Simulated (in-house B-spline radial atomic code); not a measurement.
The outermost shell (largest non-relativistic mean radius) with and without relativity; Dirac values are averaged over j. Computed with an all-electron radial atomic-structure program (B-spline basis): non-relativistic Hartree-Fock and Dirac-Hartree-Fock, averages of the configuration (point nuclei without relativity, finite nuclei with it).

For ions that NIST doesn't list, the configuration is carried over from the isoelectronic series.

```json
{"ion": "Fr5+", "configuration": "[Xe] 4f14 5d10 6s2 6p2", "outermost shell": "6p", "radius non-relativistic (bohr)": "2.0351", "radius Dirac (bohr)": "1.9606", "radius change (%)": "-3.6604", "level non-relativistic (eV)": "-61.873", "level Dirac (eV)": "-63.783", "spin-orbit splitting (eV)": "6.4688"}
{"ion": "Ra5+", "configuration": "[Xe] 4f14 5d10 6s2 6p3", "outermost shell": "6p", "radius non-relativistic (bohr)": "1.9627", "radius Dirac (bohr)": "1.8904", "radius change (%)": "-3.6809", "level non-relativistic (eV)": "-64.888", "level Dirac (eV)": "-66.927", "spin-orbit splitting (eV)": "7.3803"}
{"ion": "Ac5+", "configuration": "[Xe] 4f14 5d10 6s2 6p4", "outermost shell": "6p", "radius non-relativistic (bohr)": "1.8962", "radius Dirac (bohr)": "1.8259", "radius change (%)": "-3.7093", "level non-relativistic (eV)": "-67.922", "level Dirac (eV)": "-70.102", "spin-orbit splitting (eV)": "8.3687"}
{"ion": "Th5+", "configuration": "[Xe] 4f14 5d10 6s2 6p5", "outermost shell": "6p", "radius non-relativistic (bohr)": "1.8349", "radius Dirac (bohr)": "1.7662", "radius change (%)": "-3.7445", "level non-relativistic (eV)": "-70.978", "level Dirac (eV)": "-73.31", "spin-orbit splitting (eV)": "9.4377"}
{"ion": "Pa5+", "configuration": "[Xe] 4f14 5d10 6s2 6p6", "outermost shell": "6p", "radius non-relativistic (bohr)": "1.7791", "radius Dirac (bohr)": "1.7119", "radius change (%)": "-3.7821", "level non-relativistic (eV)": "-74.054", "level Dirac (eV)": "-76.552", "spin-orbit splitting (eV)": "10.594"}
{"ion": "U5+", "configuration": "[Rn] 5f1", "outermost shell": "6p", "radius non-relativistic (bohr)": "1.7474", "radius Dirac (bohr)": "1.6754", "radius change (%)": "-4.1203", "level non-relativistic (eV)": "-75.509", "level Dirac (eV)": "-78.475", "spin-orbit splitting (eV)": "11.431"}
{"ion": "Np5+", "configuration": "[Rn] 5f2", "outermost shell": "6p", "radius non-relativistic (bohr)": "1.718", "radius Dirac (bohr)": "1.6417", "radius change (%)": "-4.4399", "level non-relativistic (eV)": "-76.892", "level Dirac (eV)": "-80.313", "spin-orbit splitting (eV)": "12.299"}
{"ion": "Pu5+", "configuration": "[Rn] 5f3", "outermost shell": "6p", "radius non-relativistic (bohr)": "1.6906", "radius Dirac (bohr)": "1.6103", "radius change (%)": "-4.7467", "level non-relativistic (eV)": "-78.212", "level Dirac (eV)": "-82.084", "spin-orbit splitting (eV)": "13.197"}
{"ion": "Am5+", "configuration": "[Rn] 5f4", "outermost shell": "6p", "radius non-relativistic (bohr)": "1.6648", "radius Dirac (bohr)": "1.5809", "radius change (%)": "-5.0444", "level non-relativistic (eV)": "-79.477", "level Dirac (eV)": "-83.799", "spin-orbit splitting (eV)": "14.132"}
{"ion": "Cm5+", "configuration": "[Rn] 5f5", "outermost shell": "6p", "radius non-relativistic (bohr)": "1.6406", "radius Dirac (bohr)": "1.5531", "radius change (%)": "-5.3357", "level non-relativistic (eV)": "-80.696", "level Dirac (eV)": "-85.469", "spin-orbit splitting (eV)": "15.107"}
{"ion": "Bk5+", "configuration": "[Rn] 5f6", "outermost shell": "6p", "radius non-relativistic (bohr)": "1.6177", "radius Dirac (bohr)": "1.5267", "radius change (%)": "-5.6226", "level non-relativistic (eV)": "-81.872", "level Dirac (eV)": "-87.102", "spin-orbit splitting (eV)": "16.124"}
{"ion": "Cf5+", "configuration": "[Rn] 5f7", "outermost shell": "6p", "radius non-relativistic (bohr)": "1.596", "radius Dirac (bohr)": "1.5017", "radius change (%)": "-5.9068", "level non-relativistic (eV)": "-83.010", "level Dirac (eV)": "-88.706", "spin-orbit splitting (eV)": "17.186"}
{"ion": "Es5+", "configuration": "[Rn] 5f8", "outermost shell": "6p", "radius non-relativistic (bohr)": "1.5753", "radius Dirac (bohr)": "1.4778", "radius change (%)": "-6.1894", "level non-relativistic (eV)": "-84.114", "level Dirac (eV)": "-90.287", "spin-orbit splitting (eV)": "18.298"}
{"ion": "Fm5+", "configuration": "[Rn] 5f9", "outermost shell": "6p", "radius non-relativistic (bohr)": "1.5557", "radius Dirac (bohr)": "1.455", "radius change (%)": "-6.4713", "level non-relativistic (eV)": "-85.187", "level Dirac (eV)": "-91.849", "spin-orbit splitting (eV)": "19.462"}
{"ion": "Md5+", "configuration": "[Rn] 5f10", "outermost shell": "6p", "radius non-relativistic (bohr)": "1.5368", "radius Dirac (bohr)": "1.4331", "radius change (%)": "-6.7534", "level non-relativistic (eV)": "-86.231", "level Dirac (eV)": "-93.398", "spin-orbit splitting (eV)": "20.683"}
{"ion": "No5+", "configuration": "[Rn] 5f11", "outermost shell": "6p", "radius non-relativistic (bohr)": "1.5188", "radius Dirac (bohr)": "1.412", "radius change (%)": "-7.0363", "level non-relativistic (eV)": "-87.250", "level Dirac (eV)": "-94.936", "spin-orbit splitting (eV)": "21.964"}
{"ion": "Lr5+", "configuration": "[Rn] 5f12", "outermost shell": "6p", "radius non-relativistic (bohr)": "1.5016", "radius Dirac (bohr)": "1.3917", "radius change (%)": "-7.3206", "level non-relativistic (eV)": "-88.244", "level Dirac (eV)": "-96.47", "spin-orbit splitting (eV)": "23.31"}
{"ion": "Rf5+", "configuration": "[Rn] 5f13", "outermost shell": "6p", "radius non-relativistic (bohr)": "1.485", "radius Dirac (bohr)": "1.372", "radius change (%)": "-7.6067", "level non-relativistic (eV)": "-89.216", "level Dirac (eV)": "-98.001", "spin-orbit splitting (eV)": "24.725"}
{"ion": "Db5+", "configuration": "[Rn] 5f14", "outermost shell": "6p", "radius non-relativistic (bohr)": "1.469", "radius Dirac (bohr)": "1.3531", "radius change (%)": "-7.8949", "level non-relativistic (eV)": "-90.168", "level Dirac (eV)": "-99.534", "spin-orbit splitting (eV)": "26.215"}
{"ion": "Sg5+", "configuration": "[Rn] 5f14 6d1", "outermost shell": "6d", "radius non-relativistic (bohr)": "1.7789", "radius Dirac (bohr)": "1.8187", "radius change (%)": "2.238", "level non-relativistic (eV)": "-59.908", "level Dirac (eV)": "-57.357", "spin-orbit splitting (eV)": "1.8444"}
{"ion": "Bh5+", "configuration": "[Rn] 5f14 6d2", "outermost shell": "6d", "radius non-relativistic (bohr)": "1.7203", "radius Dirac (bohr)": "1.7571", "radius change (%)": "2.1381", "level non-relativistic (eV)": "-62.408", "level Dirac (eV)": "-59.768", "spin-orbit splitting (eV)": "2.1419"}
{"ion": "Hs5+", "configuration": "[Rn] 5f14 6d3", "outermost shell": "6d", "radius non-relativistic (bohr)": "1.6663", "radius Dirac (bohr)": "1.7004", "radius change (%)": "2.0426", "level non-relativistic (eV)": "-64.906", "level Dirac (eV)": "-62.18", "spin-orbit splitting (eV)": "2.4599"}
{"ion": "Mt5+", "configuration": "[Rn] 5f14 6d4", "outermost shell": "6d", "radius non-relativistic (bohr)": "1.6164", "radius Dirac (bohr)": "1.6479", "radius change (%)": "1.9517", "level non-relativistic (eV)": "-67.403", "level Dirac (eV)": "-64.594", "spin-orbit splitting (eV)": "2.7988"}
{"ion": "Ds5+", "configuration": "[Rn] 5f14 6d5", "outermost shell": "6d", "radius non-relativistic (bohr)": "1.57", "radius Dirac (bohr)": "1.5993", "radius change (%)": "1.8664", "level non-relativistic (eV)": "-69.902", "level Dirac (eV)": "-67.01", "spin-orbit splitting (eV)": "3.159"}
{"ion": "Rg5+", "configuration": "[Rn] 5f14 6d5 7s1", "outermost shell": "7s", "radius non-relativistic (bohr)": "2.5009", "radius Dirac (bohr)": "2.0653", "radius change (%)": "-17.416", "level non-relativistic (eV)": "-51.361", "level Dirac (eV)": "-63.477", "spin-orbit splitting (eV)": "-"}
{"ion": "Cn5+", "configuration": "[Rn] 5f14 6d5 7s2", "outermost shell": "7s", "radius non-relativistic (bohr)": "2.4167", "radius Dirac (bohr)": "1.9974", "radius change (%)": "-17.353", "level non-relativistic (eV)": "-53.482", "level Dirac (eV)": "-66.077", "spin-orbit splitting (eV)": "-"}
{"ion": "Fl5+", "configuration": "[Rn] 5f14 6d7 7s2", "outermost shell": "7s", "radius non-relativistic (bohr)": "2.3397", "radius Dirac (bohr)": "1.9001", "radius change (%)": "-18.791", "level non-relativistic (eV)": "-55.345", "level Dirac (eV)": "-70.097", "spin-orbit splitting (eV)": "-"}
{"ion": "Mc5+", "configuration": "[Rn] 5f14 6d9 7s1", "outermost shell": "7s", "radius non-relativistic (bohr)": "2.3436", "radius Dirac (bohr)": "1.8667", "radius change (%)": "-20.348", "level non-relativistic (eV)": "-54.996", "level Dirac (eV)": "-71.531", "spin-orbit splitting (eV)": "-"}
{"ion": "Lv5+", "configuration": "[Rn] 5f14 6d10 7s1", "outermost shell": "7s", "radius non-relativistic (bohr)": "2.3092", "radius Dirac (bohr)": "1.8219", "radius change (%)": "-21.103", "level non-relativistic (eV)": "-55.853", "level Dirac (eV)": "-73.647", "spin-orbit splitting (eV)": "-"}
{"ion": "Ts5+", "configuration": "[Rn] 5f14 6d10 7s2", "outermost shell": "7s", "radius non-relativistic (bohr)": "2.2381", "radius Dirac (bohr)": "1.7676", "radius change (%)": "-21.022", "level non-relativistic (eV)": "-57.989", "level Dirac (eV)": "-76.443", "spin-orbit splitting (eV)": "-"}
{"ion": "Og5+", "configuration": "[Rn] 5f14 6d10 7s2 7p1", "outermost shell": "7p", "radius non-relativistic (bohr)": "2.369", "radius Dirac (bohr)": "2.1829", "radius change (%)": "-7.855", "level non-relativistic (eV)": "-53.132", "level Dirac (eV)": "-57.532", "spin-orbit splitting (eV)": "14.746"}
```

Time and hardware: 62 timed runs behind this took 0.09 to 3.1 s of wall time each (median 0.67 s), on one thread (processor not recorded).
